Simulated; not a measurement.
Nudged elastic band run: Si₆₂As, charge -2

Input file:

```yaml
crystal:
  lattice:
    - [10.86, 0.0, 0.0]
    - [0.0, 10.86, 0.0]
    - [0.0, 0.0, 10.86]
  atoms:
    - { symbol: As, position: [0.48491864, 0.01374981, -0.01440969] }
    - { symbol: Si, position: [0.62363282, 0.12026876, 0.12437719] }
    - { symbol: Si, position: [0.74896845, 0.24699025, 0.00107573] }
    - { symbol: Si, position: [0.87525183, 0.37461679, 0.12431127] }
    - { symbol: Si, position: [0.75034126, -0.00022617, 0.2506069] }
    - { symbol: Si, position: [0.87270523, 0.1264872, 0.37520211] }
    - { symbol: Si, position: [0.00015555, 0.00059173, -0.00032361] }
    - { symbol: Si, position: [0.12754837, 0.123138, 0.12346263] }
    - { symbol: Si, position: [0.25311448, 0.24637351, -0.00352382], spin: 0.09 }
    - { symbol: Si, position: [0.37592239, 0.37228158, 0.12381351] }
    - { symbol: Si, position: [0.49885275, 0.49922905, -0.00048198] }
    - { symbol: Si, position: [0.62455839, 0.6223209, 0.12593154] }
    - { symbol: Si, position: [0.7511615, 0.7488697, 0.00401927] }
    - { symbol: Si, position: [0.87708962, 0.87525901, 0.12673479] }
    - { symbol: Si, position: [0.2528226, 0.00043823, 0.24973097] }
    - { symbol: Si, position: [0.37488795, 0.12500407, 0.37602487] }
    - { symbol: Si, position: [0.49977249, 0.24696953, 0.2493843] }
    - { symbol: Si, position: [0.62504147, 0.37353484, 0.37569855] }
    - { symbol: Si, position: [0.75100145, 0.49978405, 0.25069113] }
    - { symbol: Si, position: [0.87449367, 0.62553109, 0.37549236] }
    - { symbol: Si, position: [0.49930174, 0.00032082, 0.50006173] }
    - { symbol: Si, position: [0.62029278, 0.12318866, 0.62968158] }
    - { symbol: Si, position: [0.74779602, 0.24914356, 0.5043717] }
    - { symbol: Si, position: [0.87450638, 0.37603271, 0.62629975] }
    - { symbol: Si, position: [0.74947473, 0.0008572, 0.75271057] }
    - { symbol: Si, position: [0.87564783, 0.12498828, 0.87545116] }
    - { symbol: Si, position: [-0.00117541, 0.50046558, -0.00223235] }
    - { symbol: Si, position: [0.12497914, 0.62430278, 0.12352867] }
    - { symbol: Si, position: [0.25281675, 0.75099446, 0.0010357] }
    - { symbol: Si, position: [0.37926832, 0.87545969, 0.12558866] }
    - { symbol: Si, position: [-4.0e-06, 0.24925912, 0.24870781] }
    - { symbol: Si, position: [0.12524992, 0.37537079, 0.37401295] }
    - { symbol: Si, position: [0.25065342, 0.50126136, 0.24880003] }
    - { symbol: Si, position: [0.3738481, 0.62722498, 0.37600975] }
    - { symbol: Si, position: [0.50134056, 0.74906074, 0.25115477] }
    - { symbol: Si, position: [0.62678131, 0.87375225, 0.37717757] }
    - { symbol: Si, position: [-0.00227086, 0.00147671, 0.49779163] }
    - { symbol: Si, position: [0.12420853, 0.12464129, 0.62414379] }
    - { symbol: Si, position: [0.24949933, 0.25017178, 0.50009789] }
    - { symbol: Si, position: [0.37495622, 0.37472543, 0.62526905] }
    - { symbol: Si, position: [0.49790145, 0.5011266, 0.49825677] }
    - { symbol: Si, position: [0.62281737, 0.62382891, 0.62618983] }
    - { symbol: Si, position: [0.7511019, 0.74886149, 0.50362887] }
    - { symbol: Si, position: [0.87613859, 0.87656694, 0.62690447] }
    - { symbol: Si, position: [0.25465992, 0.014397, 0.75409365], spin: 0.09 }
    - { symbol: Si, position: [0.48931785, 0.24531987, 0.75347757], spin: 0.09 }
    - { symbol: Si, position: [0.62142057, 0.36987821, 0.87562728] }
    - { symbol: Si, position: [0.74822263, 0.4999469, 0.75118682] }
    - { symbol: Si, position: [0.87457085, 0.62619401, 0.87506403] }
    - { symbol: Si, position: [0.00092235, 0.74878949, 0.25078228] }
    - { symbol: Si, position: [0.12671877, 0.87500496, 0.37613218] }
    - { symbol: Si, position: [-0.00149896, 0.5011384, 0.49923061] }
    - { symbol: Si, position: [0.12425414, 0.62471642, 0.62586755] }
    - { symbol: Si, position: [0.25110117, 0.75243729, 0.50521451] }
    - { symbol: Si, position: [0.37597883, 0.88101829, 0.6311151] }
    - { symbol: Si, position: [-0.00052625, 0.24941705, 0.74948778] }
    - { symbol: Si, position: [0.12691697, 0.37294434, 0.8749631] }
    - { symbol: Si, position: [0.2504751, 0.50050713, 0.74985609] }
    - { symbol: Si, position: [0.37487688, 0.62424321, 0.87547915] }
    - { symbol: Si, position: [0.49929618, 0.75069843, 0.75267143] }
    - { symbol: Si, position: [0.62575024, 0.87440482, 0.87925905] }
    - { symbol: Si, position: [0.00207908, 0.752, 0.75135523] }
    - { symbol: Si, position: [0.13121373, 0.88007626, 0.87569961] }
magnetization:
  spin_polarized: true
total_charge: -2
basis:
  ecutwfc: 420.0
kpoints:
  mp_grid: { grid: [1, 1, 1] }
hamiltonian:
  xc: pbesol
  pseudopotentials: { kind: paw, paw: { folder: soft_1 } }
scf:
  occupations: { method: gaussian, width: 0.02 }
  lower_state_search: "off"
neb:
  images: 5
  f_tol: 0.05
  initial_path: linear
  max_iterations: 26
  optimiser: lbfgs
  final_atoms:
    - { symbol: As, position: [0.38869051, 0.11130949, -0.11130949] }
    - { symbol: Si, position: [0.62250696, 0.11595923, 0.12250696] }
    - { symbol: Si, position: [0.74461841, 0.24689727, -0.00088773] }
    - { symbol: Si, position: [0.87279656, 0.37274147, 0.12440927] }
    - { symbol: Si, position: [0.74985397, 0.00013857, 0.24985397] }
    - { symbol: Si, position: [0.87741181, 0.12310428, 0.37741181] }
    - { symbol: Si, position: [-0.00062109, -0.00028784, 0.00028784] }
    - { symbol: Si, position: [0.12585755, 0.12557345, 0.12215212] }
    - { symbol: Si, position: [0.24932576, 0.25067424, -0.00414263] }
    - { symbol: Si, position: [0.37442655, 0.37414245, 0.12215212] }
    - { symbol: Si, position: [0.50028784, 0.50062109, 0.00028784] }
    - { symbol: Si, position: [0.62537394, 0.6250011, 0.12537394] }
    - { symbol: Si, position: [0.74985397, 0.75014603, -0.00013857] }
    - { symbol: Si, position: [0.8749989, 0.87462606, 0.12537394] }
    - { symbol: Si, position: [0.25310273, 0.00088773, 0.24461841] }
    - { symbol: Si, position: [0.37547451, 0.12452549, 0.37442855] }
    - { symbol: Si, position: [0.49911227, 0.24689727, 0.24461841] }
    - { symbol: Si, position: [0.62440927, 0.37274147, 0.37279656] }
    - { symbol: Si, position: [0.74952119, 0.49955489, 0.24952119] }
    - { symbol: Si, position: [0.87669861, 0.62330139, 0.37669861] }
    - { symbol: Si, position: [0.50028784, -0.00028784, 0.49937891] }
    - { symbol: Si, position: [0.62215212, 0.12557345, 0.62585755] }
    - { symbol: Si, position: [0.74807552, 0.24952596, 0.49945254] }
    - { symbol: Si, position: [0.87277452, 0.37554162, 0.62445838] }
    - { symbol: Si, position: [0.74461841, 0.00088773, 0.75310273] }
    - { symbol: Si, position: [0.87442855, 0.12452549, 0.87547451] }
    - { symbol: Si, position: [0.00207224, 0.49792776, 0.00199869] }
    - { symbol: Si, position: [0.12725853, 0.62720344, 0.12440927] }
    - { symbol: Si, position: [0.25310273, 0.75538159, -0.00088773] }
    - { symbol: Si, position: [0.38404077, 0.87749304, 0.12250696] }
    - { symbol: Si, position: [-0.00054746, 0.24952596, 0.24807552] }
    - { symbol: Si, position: [0.12445838, 0.37554162, 0.37277452] }
    - { symbol: Si, position: [0.25047404, 0.50054746, 0.24807552] }
    - { symbol: Si, position: [0.37689572, 0.62258819, 0.37741181] }
    - { symbol: Si, position: [0.49986143, 0.75014603, 0.24985397] }
    - { symbol: Si, position: [0.62537394, 0.87462606, 0.3749989] }
    - { symbol: Si, position: [0.00207224, -0.00199869, 0.50207224] }
    - { symbol: Si, position: [0.12457104, 0.12752392, 0.62457104] }
    - { symbol: Si, position: [0.24842034, 0.25157966, 0.49794752] }
    - { symbol: Si, position: [0.37247608, 0.37542896, 0.62457104] }
    - { symbol: Si, position: [0.50199869, 0.49792776, 0.50207224] }
    - { symbol: Si, position: [0.62440927, 0.62720344, 0.62725853] }
    - { symbol: Si, position: [0.74952119, 0.75047881, 0.50044511] }
    - { symbol: Si, position: [0.87279656, 0.87559073, 0.62725853] }
    - { symbol: Si, position: [0.24932576, 0.00414263, 0.74932576] }
    - { symbol: Si, position: [0.49585737, 0.25067424, 0.74932576] }
    - { symbol: Si, position: [0.62215212, 0.37414245, 0.87442655] }
    - { symbol: Si, position: [0.74807552, 0.50054746, 0.75047404] }
    - { symbol: Si, position: [0.87741181, 0.62258819, 0.87689572] }
    - { symbol: Si, position: [0.00044511, 0.75047881, 0.24952119] }
    - { symbol: Si, position: [0.12725853, 0.87559073, 0.37279656] }
    - { symbol: Si, position: [0.00147921, 0.49852079, 0.50147921] }
    - { symbol: Si, position: [0.12445838, 0.62722548, 0.62445838] }
    - { symbol: Si, position: [0.25047404, 0.75192448, 0.49945254] }
    - { symbol: Si, position: [0.37442655, 0.87784788, 0.62585755] }
    - { symbol: Si, position: [-0.00205248, 0.25157966, 0.74842034] }
    - { symbol: Si, position: [0.12457104, 0.37542896, 0.87247608] }
    - { symbol: Si, position: [0.24842034, 0.50205248, 0.74842034] }
    - { symbol: Si, position: [0.37547451, 0.62557145, 0.87547451] }
    - { symbol: Si, position: [0.49911227, 0.75538159, 0.75310273] }
    - { symbol: Si, position: [0.62250696, 0.87749304, 0.88404077] }
    - { symbol: Si, position: [-0.00054746, 0.75192448, 0.75047404] }
    - { symbol: Si, position: [0.12585755, 0.87784788, 0.87442655] }
  order_check: true
```

Command:

```bash
$ dft run input.yaml --threads 4 --pin off --max-ram 10240MiB --backend cpu --events-out ev --progress --plain --runs-dir out
```

Output, in part (warnings, iteration lines):

```
NEB end point (image 0): max|allowed force component| = 5.417e-3 eV/Å (the criterion of neb.relax_end_points is 1.000e-2)
NEB end point (image 6): max|allowed force component| = 2.024e-2 eV/Å (the criterion of neb.relax_end_points is 1.000e-2)
NEB iter   1: max|band force component| = 6.052e-1 eV/Å  barrier→ = 0.8258 eV  barrier← = 0.8297 eV  Δτ_max = 0.0127 Å  (139 SCF iters)
NEB iter   2: max|band force component| = 5.154e-1 eV/Å  barrier→ = 0.7778 eV  barrier← = 0.7817 eV  Δτ_max = 0.0829 Å  (43 SCF iters)
NEB iter   3: max|band force component| = 1.511e-1 eV/Å  barrier→ = 0.6281 eV  barrier← = 0.6321 eV  CI = image 3  Δτ_max = 0.0036 Å  (51 SCF iters)
NEB iter   4: max|band force component| = 1.396e-1 eV/Å  barrier→ = 0.6199 eV  barrier← = 0.6239 eV  CI = image 3  Δτ_max = 0.0629 Å  (41 SCF iters)
NEB iter   5: max|band force component| = 3.584e-1 eV/Å  barrier→ = 0.5842 eV  barrier← = 0.5882 eV  CI = image 3  Δτ_max = 0.0080 Å  (53 SCF iters)
NEB iter   6: max|band force component| = 2.126e-1 eV/Å  barrier→ = 0.5644 eV  barrier← = 0.5683 eV  CI = image 3  Δτ_max = 0.0186 Å  (41 SCF iters)
NEB iter   7: max|band force component| = 1.018e-1 eV/Å  barrier→ = 0.5340 eV  barrier← = 0.5380 eV  CI = image 3  Δτ_max = 0.0055 Å  (47 SCF iters)
NEB iter   8: max|band force component| = 6.068e-2 eV/Å  barrier→ = 0.5289 eV  barrier← = 0.5329 eV  CI = image 3  Δτ_max = 0.0246 Å  (38 SCF iters)
[... lines left out ...]
Error: NEB band did not converge after 26 iterations: max|band force component| = 9.77e-2 eV/Å (threshold 5.0e-2); raise `neb.max_iterations` in a new run, which can start from the last band evaluated (`neb.initial_path`, with `crystal.atoms` and `neb.final_atoms` set to its first and last images), …
```

The run ended unconverged. The band didn't meet its force threshold, so its energies are provisional: the largest band force was still 0.10 eV/Å, and over the last iterations the top stayed at 0.46 eV. Limits of this set-up: coarse k mesh, PAW files made for another functional, a typed lattice constant that wasn't relaxed here, charged cell in a uniform background, uncorrected.

Final band (atoms are numbered from 1 in the order of the input):

```
image  path coordinate (Å)  energy (eV)  As1–Si2 (Å)  As1–Si30 (Å)  As1–Si61 (Å)
    0                 0.00         0.00         2.42          2.43          2.44
    1                 0.39         0.07         2.46          2.46          2.51
    2                 0.78         0.31         2.57          2.56          2.70
    3                 1.17         0.46         2.79          2.77          2.96
    4                 1.55         0.32         3.12          3.10          3.13
    5                 1.93         0.06         3.41          3.41          3.38
    6                 2.30         0.00         3.59          3.59          3.59
```

Run time: 47 min on 4 threads of Arm Neoverse V1 (shared host), peak memory 6.1 GiB.
